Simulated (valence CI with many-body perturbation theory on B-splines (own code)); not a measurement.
**Forbidden lines of Db⁹⁸⁺**

Method: configuration interaction combined with many-body perturbation theory (CI+MBPT): five valence electrons over a frozen Dirac-Fock core [He], radial functions for each j: 11 s, 11 p, 10 d, 8 f, 5 g, 2 h, with the one-electron correlation potential Σ1, the two-electron term Σ2, the three-electron term Σ3, Breit, model QED; selected CI, second order for the rest, scaled by the run's own slope (own B-spline code, finite nucleus).

The last digits are not significant, and no measured levels were compared; by estimate large intervals hold to a few tenths of a per cent, small ones and those within an open d or f shell to about a per cent. Among the levels kept, up to 6500 cm⁻¹ of a level comes from second order outside the variational space, and about a tenth of that is noise between levels of different J, which matters for small intervals.

Lines 1 to 50 of 95 in falling wavelength, among levels below 260730 × 10³ cm⁻¹, chosen from the decays that carry over 1 % of a level's rate. Wavelengths and rates use the calculated energies. Electric multipoles are in the length gauge, E1 and E2 with the static RPA response of the core. Weak lines are less certain than strong ones. Lines between different terms over intervals too small for the method are left out, as are lines whose strength nearly cancels. The highest levels of a list are the least certain.

Levels are named by their leading jj configuration (3d3/2^4 stands for four electrons in 3d with j = 3/2), which in mixed levels can hold well under half, so a name can repeat and another be missing. Letters in brackets count levels of one name in rising energy.

```tsv
λ vac (Å)	Upper	Lower	Type	A (s⁻¹)	Branch %
3.985	(2s 2p1/2^2 2p3/2 3d5/2) J=9/2	(2s 2p1/2^2 2p3/2 3s) J=5/2	E2	3.40e+10	1.3
3.975	(2s^2 2p1/2 2p3/2 3d5/2) J=9/2	(2s^2 2p1/2 2p3/2 3s) J=5/2	E2	3.45e+10	1.1
2.645	(2s^2 2p1/2^2 6h11/2) J=11/2	(2s^2 2p1/2^2 4f7/2) J=7/2	E2	2.79e+12	1.7
2.598	(2s^2 2p1/2^2 6h9/2) J=9/2	(2s^2 2p1/2^2 4f5/2) J=5/2	E2	2.69e+12	1.6
1.592	(2s^2 2p1/2 2p3/2^2) J=3/2	(2s^2 2p1/2^2 2p3/2) J=3/2	M1	3.80e+12	99.1
1.589	(2s^2 2p1/2 2p3/2^2) J=5/2	(2s^2 2p1/2^2 2p3/2) J=3/2	M1	6.26e+11	84.3
1.589	(2s^2 2p1/2 2p3/2^2) J=5/2	(2s^2 2p1/2^2 2p3/2) J=3/2	E2	1.16e+11	15.7
1.586	(2s^2 2p1/2 2p3/2 3p3/2) J=5/2 [a]	(2s^2 2p1/2^2 3p3/2) J=3/2	M1	2.38e+12	2.9
1.585	(2s^2 2p1/2 2p3/2 3p3/2) J=1/2 [a]	(2s^2 2p1/2^2 3p3/2) J=3/2	M1	1.79e+12	2.1
1.584	(2s^2 2p1/2 2p3/2 3d5/2) J=7/2 [a]	(2s^2 2p1/2^2 3d5/2) J=5/2	M1	2.27e+12	2.2
1.584	(2s^2 2p1/2 2p3/2 3p3/2) J=3/2 [a]	(2s^2 2p1/2^2 3p3/2) J=3/2	M1	9.87e+11	1.1
1.584	(2s^2 2p1/2 2p3/2 3p1/2) J=1/2	(2s^2 2p1/2^2 3p1/2) J=1/2	M1	2.56e+12	14.9
1.583	(2s^2 2p1/2 2p3/2 3p1/2) J=3/2 [a]	(2s^2 2p1/2^2 3p1/2) J=1/2	M1	1.76e+12	9.4
1.583	(2s^2 2p3/2^3) J=3/2	(2s^2 2p1/2 2p3/2^2) J=1/2	M1	9.57e+11	8.9
1.582	(2s^2 2p1/2 2p3/2 3d5/2) J=9/2	(2s^2 2p1/2^2 3d5/2) J=5/2	E2	6.40e+10	2.1
1.575	(2s^2 2p1/2 2p3/2 3p3/2) J=3/2 [b]	(2s^2 2p1/2^2 3p3/2) J=3/2	M1	1.59e+12	2.0
1.568	(2s^2 2p1/2 2p3/2^2) J=1/2	(2s^2 2p1/2^2 2p3/2) J=3/2	M1	1.95e+12	95.7
1.568	(2s^2 2p1/2 2p3/2^2) J=1/2	(2s^2 2p1/2^2 2p3/2) J=3/2	E2	8.86e+10	4.3
1.563	(2s^2 2p3/2^3) J=3/2	(2s^2 2p1/2 2p3/2^2) J=5/2	M1	9.94e+11	9.2
1.563	(2s^2 2p3/2^3) J=3/2	(2s^2 2p1/2 2p3/2^2) J=5/2	E2	1.89e+11	1.8
1.562	(2s^2 2p1/2 2p3/2 3p1/2) J=3/2 [b]	(2s^2 2p1/2^2 3p1/2) J=1/2	M1	8.19e+11	2.3
1.560	(2s^2 2p3/2^3) J=3/2	(2s^2 2p1/2 2p3/2^2) J=3/2	M1	3.93e+12	36.4
1.275	(2s^2 2p1/2^2 5g9/2) J=9/2	(2s^2 2p1/2^2 3d5/2) J=5/2	E2	1.04e+13	2.5
1.216	(2s^2 2p1/2^2 5g7/2) J=7/2	(2s^2 2p1/2^2 3d3/2) J=3/2	E2	9.76e+12	2.3
1.091	(2s^2 2p1/2^2 6g9/2) J=9/2	(2s^2 2p1/2^2 3d5/2) J=5/2	E2	7.62e+12	3.1
1.047	(2s^2 2p1/2^2 6g7/2) J=7/2	(2s^2 2p1/2^2 3d3/2) J=3/2	E2	7.26e+12	2.9
0.7199	(2s^2 2p1/2 2p3/2 3p1/2) J=1/2	(2s^2 2p1/2 2p3/2^2) J=1/2	M1	8.31e+11	4.8
0.7198	(2s^2 2p1/2 2p3/2 3p1/2) J=3/2 [a]	(2s^2 2p1/2 2p3/2^2) J=1/2	E2	1.76e+12	9.4
0.7198	(2s^2 2p1/2 2p3/2 3p1/2) J=3/2 [a]	(2s^2 2p1/2 2p3/2^2) J=1/2	M1	4.69e+11	2.5
0.7195	(2s^2 2p1/2 2p3/2 3p1/2) J=5/2	(2s^2 2p1/2 2p3/2^2) J=1/2	E2	4.02e+12	19.3
0.7167	(2s^2 2p1/2^2 3p1/2) J=1/2	(2s^2 2p1/2^2 2p3/2) J=3/2	E2	2.06e+13	88.9
0.7167	(2s^2 2p1/2^2 3p1/2) J=1/2	(2s^2 2p1/2^2 2p3/2) J=3/2	M1	2.50e+12	10.8
0.7157	(2s^2 2p1/2 2p3/2 3p1/2) J=1/2	(2s^2 2p1/2 2p3/2^2) J=5/2	E2	4.17e+12	24.2
0.7156	(2s^2 2p1/2 2p3/2 3p1/2) J=3/2 [a]	(2s^2 2p1/2 2p3/2^2) J=5/2	M1	1.61e+12	8.6
0.7156	(2s^2 2p1/2 2p3/2 3p1/2) J=3/2 [a]	(2s^2 2p1/2 2p3/2^2) J=5/2	E2	4.15e+11	2.2
0.7154	(2s^2 2p1/2 2p3/2 3p1/2) J=3/2 [b]	(2s^2 2p1/2 2p3/2^2) J=1/2	E2	2.26e+12	6.3
0.7153	(2s^2 2p1/2 2p3/2 3p1/2) J=5/2	(2s^2 2p1/2 2p3/2^2) J=5/2	E2	1.16e+13	55.8
0.7153	(2s^2 2p1/2 2p3/2 3p1/2) J=5/2	(2s^2 2p1/2 2p3/2^2) J=5/2	M1	1.19e+12	5.7
0.7151	(2s^2 2p1/2 2p3/2 3p1/2) J=1/2	(2s^2 2p1/2 2p3/2^2) J=3/2	E2	6.26e+12	36.4
0.7151	(2s^2 2p1/2 2p3/2 3p1/2) J=1/2	(2s^2 2p1/2 2p3/2^2) J=3/2	M1	2.12e+12	12.4
0.7149	(2s^2 2p1/2 2p3/2 3p1/2) J=3/2 [a]	(2s^2 2p1/2 2p3/2^2) J=3/2	E2	1.18e+13	62.8
0.7147	(2s^2 2p1/2 2p3/2 3p1/2) J=5/2	(2s^2 2p1/2 2p3/2^2) J=3/2	E2	2.90e+12	14.0
0.7113	(2s^2 2p1/2 2p3/2 3p1/2) J=3/2 [b]	(2s^2 2p1/2 2p3/2^2) J=5/2	E2	1.12e+13	31.4
0.7113	(2s^2 2p1/2 2p3/2 3p1/2) J=3/2 [b]	(2s^2 2p1/2 2p3/2^2) J=5/2	M1	4.06e+11	1.1
0.7107	(2s^2 2p1/2 2p3/2 3p1/2) J=3/2 [b]	(2s^2 2p1/2 2p3/2^2) J=3/2	E2	1.49e+12	4.2
0.7107	(2s^2 2p1/2 2p3/2 3p1/2) J=3/2 [b]	(2s^2 2p1/2 2p3/2^2) J=3/2	M1	1.19e+12	3.3
0.6393	(2s 2p1/2^2 2p3/2 3p3/2) J=7/2	(2s 2p1/2^2 2p3/2^2) J=3/2	E2	8.72e+11	1.1
0.6333	(2s 2p1/2^2 2p3/2 3p3/2) J=7/2	(2s 2p1/2^2 2p3/2^2) J=5/2	E2	8.27e+12	10.4
0.6333	(2s^2 2p1/2 2p3/2 3p3/2) J=3/2 [b]	(2s^2 2p1/2 2p3/2^2) J=1/2	E2	4.69e+12	5.8
0.6331	(2s^2 2p1/2 2p3/2 3p3/2) J=5/2 [b]	(2s^2 2p1/2 2p3/2^2) J=1/2	E2	4.77e+12	5.5
```

Timing: a run of the calculation behind this took 1.9 min of wall time on one thread of Arm Neoverse V1. The host was shared with other jobs, which can slow a run.
